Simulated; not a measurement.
All-electron atom: Ca8+ in [Ne] 3s2 (the NIST ground configuration).

Method: scalar-relativistic Kohn-Sham, LB94 model potential, spin-polarised, spherical densities, finite nucleus; Fermi nuclear charge, rms radius 3.4776 fm; computed with a radial shooting solver on a logarithmic mesh with Libxc functionals.

Energy parts (hartree):
| part | energy |
|---|---|
| kinetic | 665.88070 |
| electron-nucleus | -1492.03033 |
| Hartree | 199.53702 |
(The LB94 potential has no energy functional, so no total or exchange-correlation energy is given.)

Orbitals (lengths in bohr, moments of r in powers of bohr; r(max) is where P^2 peaks):
orbital  occ.  eigenvalue (hartree)   r(max)   <1/r>
1s          2             -153.7585  0.05028   19.78
2s          2             -21.96160   0.2992   4.069
2p          6             -19.09774   0.2443   4.004
3s          2              -6.97803   0.9068   1.438
3p          0              -6.20819   0.9129   1.374
3d          0              -5.11998   0.8085   1.226
4s          0              -3.46994    1.946  0.7363
4f          0              -2.60008    1.712  0.5861

The highest occupied level is 3s at -189.88 eV. Summed over all electrons, <r^2> = 3.334 bohr^2, which gives a Langevin (diamagnetic) susceptibility term of -2.64 x 10^-6 cm^3/mol. The density falls to 0.001 e/bohr^3 at r = 2.08 bohr. The electron density at the nucleus is 6224 e/bohr^3 (large components only).

The calculation behind this needed 1.7 s of wall time on one thread (processor not recorded).
